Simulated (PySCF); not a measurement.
Level of theory: PBE-D3(BJ)/def2-TZVP // PBE0-D4/def2-SVP run with PySCF. Gas-phase values, no solvent. One relaxed conformer stands for a flexible species; it need not be the lowest. Excitations are Tamm–Dancoff values on a coarser integration grid. The basis has no diffuse functions, so Rydberg states are missing or too high.

Reference species (SMILES): `c1ccc2-c1ccc(cc2)OC` (C–O–C–C torsion 0°) (neutral, multiplicity 1).

| Item | Value |
|---|---|
| S1–T1 gap (TDA) | 0.35 eV |
| S1 oscillator strength | 0.004 |
| HOMO | -4.75 eV |
| brightest of the four lowest singlets (TDA) | 5.09 eV |

Changed species: `c1c2cccc(OC)cc-2cc1` (C–O–C–C torsion 180°).

Task: What does the change do to the S1–T1 gap (TDA), S1 oscillator strength, HOMO and brightest of the four lowest singlets (TDA)?

Result: the S1–T1 gap (TDA) increases by 0.18 eV, to 0.53 eV; the S1 oscillator strength increases by 0.012, to 0.016; the HOMO rises by 0.19 eV, to -4.56 eV; the brightest of the four lowest singlets (TDA) decreases by 0.35 eV, to 4.74 eV.
